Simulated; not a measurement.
The gradient vanishes at this geometry of TiH2(CH3)2 (point group C2v).

```xyz
11

Ti    -0.5245    -0.5245     0.0000
C      1.4705    -0.9152    -0.0915
H      1.7101    -1.5517     0.7706
H      1.6401    -1.4857    -1.0142
H      2.1122    -0.0303    -0.0841
C     -0.9152     1.4705     0.0915
H     -1.5517     1.7101    -0.7706
H     -1.4857     1.6401     1.0142
H     -0.0303     2.1122     0.0841
H     -1.2659    -1.1595    -1.4072
H     -1.1595    -1.2659     1.4072
```
Charge 0, spin multiplicity 1.

Task: Is this stationary point a minimum or a saddle point for PBE0/def2-TZVP, restricted as run? Give the evidence from the Hessian.

Result: Minimum. Harmonic wavenumbers (cm⁻¹): 77, 87, 157, 264, 328, 350, 439, 460, 493, 541, 561, 614 (the lowest ones).
